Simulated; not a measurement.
Reactions of C2H9BSi, SMILES `B[SiH](C)C`.

Calculated with an electronic-structure code (gas phase, PBE0-D4/def2-TZVP geometries, no zero-point term in ΔE). CCSD(T)/CBS adds triple-zeta CCSD(T) − MP2 to the extrapolated MP2 energy (def2 sets, frozen cores). This one scheme is used for every species. Functionals use def2-TZVPP. def2 core potentials past Kr. For Ga, Ge, Sn outer-core shells are correlated without core-valence functions, which leaves a few kJ/mol of doubt a bond. Scalar relativity is left out up to krypton. Each species was taken in one conformer, which may not be the lowest.

```json
{"reaction": "`B[SiH](C)C` + `BNC(=C)C` → `BN[SiH](C)C` + `BC(=C)C`", "ωB97M-V (kcal/mol)": "-32.3"}
{"reaction": "`B[SiH](C)C` + CH₃OH → `B[SiH](C)CO` + CH₄", "ωB97M-V (kcal/mol)": "1.7"}
{"reaction": "`B[SiH](C)C` + `OC(O)[O][GeH3]` → `BOC(O)O` + `C[SiH](C)[GeH3]`", "ωB97M-V (kcal/mol)": "-38.0"}
{"reaction": "`B[SiH](C)C` + `F[SiH3]` → `C[SiH](C)[SiH2]F` + BH₃", "ωB97M-V (kcal/mol)": "-3.2"}
{"reaction": "`B[SiH](C)C` + `[CH3][Ge][OH]` → `B[SiH2]C` + `C[CH2][Ge][OH]`", "ωB97M-V (kcal/mol)": "12.2"}
{"reaction": "`B[SiH](C)C` + `C=C1CC1` → `BC=C1CC1` + `C[SiH2]C`", "ωB97M-V (kcal/mol)": "-15.8"}
{"reaction": "`B[SiH](C)C` + `B[NH][GaH2]` → `C[SiH](C)[NH][GaH2]` + `BB`", "ωB97M-V (kcal/mol)": "10.7"}
{"reaction": "`B[SiH](C)C` + `CC(O)[SiH3]` → `BOC(C)[SiH3]` + `C[SiH2]C`", "ωB97M-V (kcal/mol)": "-44.1"}
{"reaction": "`B[SiH](C)C` + `O[SiH3]` → `C[SiH](C)O[SiH3]` + BH₃", "ωB97M-V (kcal/mol)": "-34.7"}
{"reaction": "`B[SiH](C)C` + `[CH3][SnH2][SiH3]` → `[BH2][SnH]([CH3])[SiH3]` + `C[SiH2]C`", "ωB97M-V (kcal/mol)": "-4.1"}
```

Question: Give the CCSD(T)/CBS values in the same order. (An estimate is asked.)

Answer: Computed: -32.0, 2.0, -37.6, -3.2, 11.4, -14.6, 10.8, -43.0, -34.2, -5.0 kcal/mol.

Largest T1 diagnostic: 0.014, for `[CH3][Ge][OH]`.

Wall times of runs on species here (4 to 15 atoms): PBE0-D4/def2-TZVPP single point (28 runs), 0.25 to 7.5 s each on 2 to 4 threads, plus one NVIDIA H100 GPU for 3 of the runs; PBE0-D4/def2-TZVP vibrational analysis (19 runs), 1.7 s to 6.3 min each on 2 to 4 threads, plus one NVIDIA H100 GPU for one of the runs. They ran on various AMD EPYC, Arm Neoverse and Intel Xeon processors (where recorded). Some hosts and some GPUs were shared with other jobs. The program was a development build.
